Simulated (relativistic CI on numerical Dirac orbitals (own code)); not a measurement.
Slater and spin-orbit integrals, Ts⁹⁹⁺

These numbers are calculated, not measured: Dirac-Coulomb-Breit CI, orbitals from a KLI potential per configuration, model QED (radiative potential, 1s self-energy scaled to tabulated hydrogen-like ionisation energies up to Z = 110 and extrapolated), unscaled Slater integrals (own radial code, finite nucleus).

Slater integrals F^k, G^k are unscaled and averaged over j, outside the closed core [Ne]; ζ comes from projecting the Hamiltonian with its Breit term on Σ l·s of the shell.

- 3s2 3p5 3d: ζ(3p) = 2.0424e+07, F^2(3p,3d) = 946160, G^1(3p,3d) = 1.0074e+06, G^3(3p,3d) = 666620, ζ(3d) = 2.0741e+06 cm⁻¹; <r>(3p) = 0.1008, <r^2>(3p) = 0.01203, <r>(3d) = 0.09453, <r^2>(3d) = 0.01035 (bohr units).
- 3s 3p6 3d: G^2(3s,3d) = 884430, ζ(3d) = 2.0819e+06 cm⁻¹; <r>(3s) = 0.09429, <r^2>(3s) = 0.01034, <r>(3d) = 0.09453, <r^2>(3d) = 0.01034 (bohr units).
- 3s2 3p5 4s: ζ(3p) = 2.0512e+07, G^1(3p,4s) = 156410 cm⁻¹; <r>(3p) = 0.1006, <r^2>(3p) = 0.01198, <r>(4s) = 0.1827, <r^2>(4s) = 0.03797 (bohr units).

Averages of the first 10 configurations, taken without configuration mixing, which lowers the lowest level and can move excited configurations by several eV; other configurations of the list can lie among them:

```
Configuration  Parity  States  Average energy above the lowest level (eV)
      3s2 3p6    even       1                                         1.7
   3s2 3p5 3d     odd      60                                      2119.5
    3s 3p6 3d    even      20                                      5075.1
   3s2 3p5 4s     odd      12                                      7398.7
   3s2 3p5 4p    even      36                                      8551.5
   3s2 3p5 4d     odd      60                                      9411.4
   3s2 3p5 4f    even      84                                      9738.4
    3s 3p6 4s    even       4                                     10366.1
      3p6 3d2    even      45                                     10171.3
      3p5 3d3     odd     720                                     12284.0
```

The run behind this took 1.4 s of wall time on one thread of Intel Xeon Platinum 8375C (Ice Lake). The host was shared, so the time is rough.
